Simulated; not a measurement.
The nuclear charge of neutral meitnerium is varied continuously with 109 electrons held in [Rn] 5f14 6d7 7s2 (a fixed model configuration). All-electron calculation, scalar-relativistic Kohn-Sham, PBE, spin-polarised, spherical densities, point nucleus; open shells are filled with parallel spins first (spin-orbit coupling, left out, can overturn this in heavy ions). Program: a radial shooting solver on a logarithmic mesh with Libxc functionals. By the Hellmann-Feynman theorem dE/dZ = E(electron-nucleus)/Z, the electronic potential at the nucleus. The scalar-relativistic energy here is not variational (the density holds large components alone), so the two differ by a part that grows with Z.

Z      E (hartree)  E(electron-nucleus)/Z (hartree)  HOMO  e(HOMO) (eV)  <r> HOMO (bohr)
108.8  -43485.1408                         -1061.05    6d        -3.139            2.081
108.9  -43593.6213                         -1063.10    6d        -4.024            2.051
109    -43702.3191                         -1065.16    6d        -4.935            2.023
109.1  -43811.2348                         -1067.23    6d        -5.872            1.997
109.2  -43920.3691                         -1069.30    6d        -6.833            1.972
109.3  -44029.7225                         -1071.38    6d        -7.818            1.949
109.4  -44139.2956                         -1073.46    6d        -8.825            1.928
109.5  -44249.0890                         -1075.55    6d        -9.853            1.907
109.6  -44359.1034                         -1077.65    6d       -10.902            1.887
109.7  -44469.3394                         -1079.75    6d       -11.972            1.869
109.8  -44579.7976                         -1081.85    6d       -13.062            1.851
109.9  -44690.4787                         -1083.96    6d       -14.170            1.833
110    -44801.3834                         -1086.08    6d       -15.298            1.817

The central difference of E at Z = 109 is -1088.068 hartree, to compare with the third column; the second derivative is -21.8 hartree.

Run times: 13 timed runs behind this needed 0.47 to 0.9 s of wall time each (median 0.51 s), on one thread (processor not recorded).
